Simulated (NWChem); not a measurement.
System: C$_{4}$H$_{16}$Al$_{2}$N$_{2}$; SMILES of its parts [Al]([NH2])([CH3])[CH3].[CH3][Al]([CH3])[NH2]

The following NWChem deck was run.

```
start job
memory heap 200 mb stack 900 mb global 1100 mb
geometry units angstroms noautoz
  Al     0.000010     1.446981    -0.000021
  Al    -0.000010    -1.446971    -0.000021
  N     -0.000092     0.000007     1.366208
  H     -0.816922    -0.000025     1.977042
  H      0.816764     0.000032     1.977002
  C      1.740331     2.391711     0.000197
  H      1.855816     3.040688    -0.879264
  H      2.601530     1.708201     0.001094
  H      1.854994     3.041950     0.878831
  C     -1.740286     2.391754    -0.000258
  H     -1.854921     3.041977    -0.878907
  H     -1.855766     3.040752     0.879188
  H     -2.601503     1.708266    -0.001154
  N      0.000092     0.000006    -1.366246
  H     -0.816761     0.000033    -1.977043
  H      0.816921    -0.000026    -1.977082
  C      1.740286    -2.391742     0.000093
  H      1.855097    -3.042012    -0.878498
  H      1.855591    -3.040694     0.879597
  H      2.601503    -1.708254    -0.000667
  C     -1.740331    -2.391699    -0.000154
  H     -1.855642    -3.040630    -0.879673
  H     -2.601530    -1.708188     0.000607
  H     -1.855169    -3.041983     0.878422
end
basis spherical
  * library cc-pvdz
end
dft
  xc b3lyp
  iterations 150
  semidirect filesize 400000000
  mulliken
end
task dft energy
```

Excerpt of the output:

```
             Northwest Computational Chemistry Package (NWChem) 7.3.0
             --------------------------------------------------------

 D2H symmetry detected

                             Geometry "geometry" -> ""
                             -------------------------

 Output coordinates in angstroms (scale by  1.889725989 to convert to a.u.)

  No.       Tag          Charge          X              Y              Z
 ---- ---------------- ---------- -------------- -------------- --------------
    1 Al                  13.0000     0.00000000     1.44697600     0.00000000
    2 Al                  13.0000     0.00000000    -1.44697600     0.00000000
    3 N                    7.0000     0.00000000     0.00000000     1.36622700
    4 H                    1.0000    -0.81684199     0.00000000     1.97704225
    5 H                    1.0000     0.81684199    -0.00000000     1.97704225
    6 C                    6.0000     1.74030851     2.39172650     0.00000000
    7 H                    1.0000     1.85537451     3.04133575    -0.87904750
    8 H                    1.0000     2.60151651     1.70822725     0.00000000
    9 H                    1.0000     1.85537451     3.04133575     0.87904750
   10 C                    6.0000    -1.74030851     2.39172650     0.00000000
   11 H                    1.0000    -1.85537451     3.04133575    -0.87904750
   12 H                    1.0000    -1.85537451     3.04133575     0.87904750
   13 H                    1.0000    -2.60151651     1.70822725     0.00000000
   14 N                    7.0000     0.00000000    -0.00000000    -1.36622700
   15 H                    1.0000    -0.81684199     0.00000000    -1.97704225
   16 H                    1.0000     0.81684199     0.00000000    -1.97704225
   17 C                    6.0000     1.74030851    -2.39172650     0.00000000
   18 H                    1.0000     1.85537451    -3.04133575    -0.87904750
   19 H                    1.0000     1.85537451    -3.04133575     0.87904750
   20 H                    1.0000     2.60151651    -1.70822725     0.00000000
   21 C                    6.0000    -1.74030851    -2.39172650    -0.00000000
   22 H                    1.0000    -1.85537451    -3.04133575    -0.87904750
   23 H                    1.0000    -2.60151651    -1.70822725    -0.00000000
   24 H                    1.0000    -1.85537451    -3.04133575     0.87904750

 Effective nuclear repulsion energy (a.u.)     542.1076792649

      Symmetry information
      --------------------

 Group name             D2h
 Group number             26
 Group order               8
 No. of unique centers     6

                                 NWChem DFT Module
                                 -----------------

 Summary of "ao basis" -> "ao basis" (spherical)
 ------------------------------------------------------------------------------
       Tag                 Description            Shells   Functions and Types
 ---------------- ------------------------------  ------  ---------------------
 Al                         cc-pvdz                  8       18   4s3p1d
 N                          cc-pvdz                  6       14   3s2p1d
 H                          cc-pvdz                  3        5   2s1p
 C                          cc-pvdz                  6       14   3s2p1d

      Symmetry analysis of basis
      --------------------------

        ag         39
        au         13
        b1g        25
        b1u        25
        b2g        18
        b2u        32
        b3g        18
        b3u        30

            General Information
            -------------------
          SCF calculation type: DFT
          Wavefunction type:  closed shell.
          No. of atoms     :    24
          No. of electrons :    80
           Alpha electrons :    40
            Beta electrons :    40
          Charge           :     0
          Spin multiplicity:     1
          Use of symmetry is: on ; symmetry adaption is: on
          Maximum number of iterations: 150
          AO basis - number of functions:   200
                     number of shells:   100
          Convergence on energy requested:  1.00D-06
          Convergence on density requested:  1.00D-05
          Convergence on gradient requested:  5.00D-04

              XC Information
              --------------
                         B3LYP Method XC Potential
                     Hartree-Fock (Exact) Exchange  0.200
                        Slater Exchange Functional  0.800 local
                    Becke 1988 Exchange Functional  0.720 non-local
              Lee-Yang-Parr Correlation Functional  0.810
                  VWN I RPA Correlation Functional  0.190 local

             Grid Information
             ----------------
          Grid used for XC integration:  medium
          Radial quadrature: Mura-Knowles
          Angular quadrature: Lebedev.
          Tag              B.-S. Rad. Rad. Pts. Rad. Cut. Ang. Pts.
          ---              ---------- --------- --------- ---------
          Al                  1.25       88          12.0       590
          N                   0.65       49          11.0       434
          H                   0.35       45          15.0       434
          C                   0.70       49          15.0       434
          Grid pruning is: on
          Number of quadrature shells:   321
          Spatial weights used:  Erf1

      Superposition of Atomic Density Guess
      -------------------------------------

 Sum of atomic energies:        -751.00228090

      Non-variational initial energy
      ------------------------------

 Total energy =    -755.365964
 1-e energy   =   -2108.738785
 2-e energy   =     811.265142
 HOMO         =      -0.337721
 LUMO         =       0.008747

      Symmetry analysis of molecular orbitals - initial
      -------------------------------------------------

  Numbering of irreducible representations:

     1 ag          2 au          3 b1g         4 b1u         5 b2g
     6 b2u         7 b3g         8 b3u

  Orbital symmetries:

     1 ag          2 b2u         3 ag          4 b1u         5 ag
     6 b2u         7 b3u         8 b1g         9 ag         10 b2u
    11 ag         12 b3u        13 b1g        14 b2u        15 b1u
    16 b3g        17 ag         18 b1u        19 b2u        20 ag
    21 b3u        22 b1g        23 ag         24 b3u        25 b2g
    26 b2u        27 b3g        28 ag         29 b1u        30 b2u
    31 au         32 b3u        33 b2g        34 b1g        35 b1u
    36 ag         37 b3g        38 b2u        39 b1g        40 b3u
    41 ag         42 b1u        43 b2u        44 b3u        45 ag
    46 b1g        47 b3g        48 b3u        49 ag         50 b1u

------------------------------------------------------------
EAF file 0: "./job.aoints.0" size=75497472 bytes
------------------------------------------------------------
               write      read    awrite     aread      wait
               -----      ----    ------     -----      ----
     calls:      144         0         0         0         0
   data(b): 7.55e+07  0.00e+00  0.00e+00  0.00e+00
   time(s): 0.00e+00  0.00e+00  0.00e+00  0.00e+00  0.00e+00
rate(mb/s): 0.00e+00  0.00e+00
------------------------------------------------------------

     ---------------------------------------------
      Total Density - Mulliken Population Analysis
     ---------------------------------------------

    Atom       Charge   Shell Charges
 -----------   ------   -------------------------------------------------------
    1 Al  13    12.19   2.00  2.01  0.66  0.17  6.01  0.75  0.27  0.33
    2 Al  13    12.19   2.00  2.01  0.66  0.17  6.01  0.75  0.27  0.33
    3 N    7     7.71   2.00  0.79  0.70  2.53  1.69  0.00
    4 H    1     0.76   0.59  0.12  0.05
    5 H    1     0.76   0.59  0.12  0.05
    6 C    6     6.64   2.00  0.73  0.52  2.14  1.23  0.01
    7 H    1     0.88   0.66  0.18  0.03
    8 H    1     0.88   0.66  0.19  0.03
    9 H    1     0.88   0.66  0.18  0.03
   10 C    6     6.64   2.00  0.73  0.52  2.14  1.23  0.01
   11 H    1     0.88   0.66  0.18  0.03
   12 H    1     0.88   0.66  0.18  0.03
   13 H    1     0.88   0.66  0.19  0.03
   14 N    7     7.71   2.00  0.79  0.70  2.53  1.69  0.00
   15 H    1     0.76   0.59  0.12  0.05
   16 H    1     0.76   0.59  0.12  0.05
   17 C    6     6.64   2.00  0.73  0.52  2.14  1.23  0.01
   18 H    1     0.88   0.66  0.18  0.03
   19 H    1     0.88   0.66  0.18  0.03
   20 H    1     0.88   0.66  0.19  0.03
   21 C    6     6.64   2.00  0.73  0.52  2.14  1.23  0.01
   22 H    1     0.88   0.66  0.18  0.03
   23 H    1     0.88   0.66  0.19  0.03
   24 H    1     0.88   0.66  0.18  0.03

   convergence    iter        energy       DeltaE   RMS-Dens  Diis-err
 ---------------- ----- ----------------- --------- --------- ---------
 d= 0,ls=0.0,diis     1   -756.5534958495 -1.30D+03  6.00D-03  8.18D-01
 d= 0,ls=0.0,diis     2   -756.5925041279 -3.90D-02  3.24D-03  4.65D-01
 d= 0,ls=0.0,diis     3   -756.6397460848 -4.72D-02  9.25D-04  7.25D-02
 d= 0,ls=0.0,diis     4   -756.6476346960 -7.89D-03  2.15D-04  4.06D-03
 d= 0,ls=0.0,diis     5   -756.6481218206 -4.87D-04  3.56D-05  8.72D-05
  Resetting Diis
 d= 0,ls=0.0,diis     6   -756.6481329262 -1.11D-05  1.04D-05  3.43D-06
 d= 0,ls=0.0,diis     7   -756.6481334206 -4.94D-07  2.66D-06  1.15D-07

         Total DFT energy =     -756.648133420632
      One electron energy =    -2119.226812377248
           Coulomb energy =      899.525070292498
    Exchange-Corr. energy =      -79.054070600774
 Nuclear repulsion energy =      542.107679264892

 Numeric. integr. density =       80.000044419613

                  Occupations of the irreducible representations
                  ----------------------------------------------

[...]
```

Level: B3LYP/cc-pVDZ. Geometry: optimised at B3LYP/6-31G* (spherical d). Not confirmed as a minimum by frequencies.
